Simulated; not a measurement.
Po I, configuration [Xe] 4f13.5 5d10 6s2 6p4.5 (fractional occupations, a model configuration). All-electron calculation, scalar-relativistic Kohn-Sham, r2SCAN, spin-polarised, spherical densities, finite nucleus; open shells are filled with parallel spins first (spin-orbit coupling, left out, can overturn this in heavy ions); meta-GGA in the generalised Kohn-Sham scheme; Fermi nuclear charge, rms radius 5.5628 fm. Program: a radial shooting solver on a logarithmic mesh with Libxc functionals.

Normalised radial functions P(r) = r R(r), r in bohr:

r,5p down,5d up
0.002029,0.0106,0.0001
0.003201,0.0220,0.0003
0.005091,0.0456,0.0010
0.008033,0.0899,0.0035
0.01278,0.1670,0.0114
0.02016,0.2699,0.0345
0.0318,0.3405,0.0937
0.05058,0.2251,0.2157
0.0798,-0.1762,0.3587
0.1259,-0.4758,0.3123
0.2002,0.0699,-0.1596
0.3159,0.6944,-0.5562
0.5025,-0.2355,0.0187
0.7928,-1.2376,0.9329
1.251,-0.7577,0.9291
1.989,-0.1346,0.3684
3.139,-0.0063,0.0638
4.952,0.0000,0.0037
7.876,0.0000,0.0000

5p down: eigenvalue -113.17 eV, 3 radial nodes at r = 0.0672, 0.193, 0.466 bohr, <r> = 0.914 bohr, 90 % of the charge inside 1.31 bohr. 5d up: eigenvalue -37.444 eV, 2 radial nodes at r = 0.177, 0.498 bohr, <r> = 1.15 bohr, 90 % of the charge inside 1.72 bohr.

The calculation behind this took 0.34 s of wall time on one thread (processor not recorded).
